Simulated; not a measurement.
The numbers below are computed, except where a source is named.
Q: A nucleus of charge 85.7 with 83 electrons, configuration [Hg] 6p3. Code: a radial shooting solver on a logarithmic mesh with Libxc functionals. Model: Dirac Kohn-Sham, PBEsol, spin-unpolarised, spherical densities, point nucleus; open shells fill j = l - 1/2 first. Some entries of the table are withheld. Estimate them.

| orbital | occ. | eigenvalue (eV) | <r^2> (bohr^2) | r(max) (bohr) |
|---|---|---|---|---|
| 1s1/2 | 2 | (1) | 0.0003179 | 0.009168 |
| 2s1/2 | 2 | -17759.95 | 0.004741 | 0.05390 |
| 2p1/2 | 2 | -17083.12 | 0.003313 | 0.03912 |
| 2p3/2 | 4 | -14378.89 | 0.004488 | 0.04727 |
| 3s1/2 | 2 | -4368.141 | 0.03068 | 0.1518 |
| 3p1/2 | 2 | -4062.011 | 0.02777 | (2) |
| 3p3/2 | 4 | -3451.006 | 0.03402 | (3) |
| 3d3/2 | 4 | -2954.939 | 0.02577 | 0.1218 |
| 3d5/2 | 6 | -2826.864 | 0.02746 | 0.1262 |
| 4s1/2 | 2 | -1057.487 | 0.1452 | 0.3397 |
| 4p1/2 | 2 | -922.9371 | 0.1463 | 0.3366 |
| 4p3/2 | 4 | -769.5477 | 0.1761 | 0.3693 |
| 4d3/2 | 4 | (4) | 0.1798 | 0.3588 |
| 4d5/2 | 6 | (5) | 0.1898 | 0.3686 |
| 4f5/2 | 6 | -239.7255 | 0.1968 | 0.3205 |
| 4f7/2 | 8 | -232.8501 | 0.2024 | 0.3249 |
| 5s1/2 | 2 | -222.9511 | (6) | 0.7252 |
| 5p1/2 | 2 | -174.3869 | 0.7524 | 0.7541 |
| 5p3/2 | 4 | -142.4474 | 0.9160 | 0.8283 |
| 5d3/2 | 4 | -73.0886 | 1.300 | 0.9288 |
| 5d5/2 | 6 | -68.7852 | 1.386 | 0.9560 |
| 6s1/2 | 2 | -46.0927 | 3.665 | 1.642 |
| 6p1/2 | 2 | -33.8783 | (7) | 1.839 |
| 6p3/2 | 1 | -29.3900 | (8) | 2.042 |

A: 
(1) 1s1/2 eigenvalue (eV): -97635.20
(2) 3p1/2 r(max) (bohr): 0.1411
(3) 3p3/2 r(max) (bohr): 0.1575
(4) 4d3/2 eigenvalue (eV): -552.1034
(5) 4d5/2 eigenvalue (eV): -523.5273
(6) 5s1/2 <r^2> (bohr^2): 0.6722
(7) 6p1/2 <r^2> (bohr^2): 4.765
(8) 6p3/2 <r^2> (bohr^2): 5.836

Run time: the calculation behind this took 0.18 s on one thread (processor not recorded).
